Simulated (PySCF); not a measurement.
Calculation: B3LYP-D3(BJ)/def2-TZVP // PBE-D3(BJ)/def2-SVP run with PySCF. All species are isolated molecules in the gas phase. B3LYP has the VWN-RPA correlation part, as in Gaussian. 

Reference species: [Mo(Cl)3(CH3)3] (neutral, multiplicity 1).

```json
{
 "LUMO": "-4.53 eV",
 "mean_distance_from_the_central_atom_to_its_bonded_neighbours": "2.244 Å"
}
```

Changed species: [Mo(Cl)5(CH3)] (1 of 6 Cl replaced by CH3; the reference has 3 of 6 Cl replaced by CH3).

Question: Predict the effect on the LUMO and mean distance from the central atom to its bonded neighbours.

Answer: the LUMO decreases by 0.99 eV, to -5.52 eV; the mean distance from the central atom to its bonded neighbours rises by 0.050 Å, to 2.294 Å.
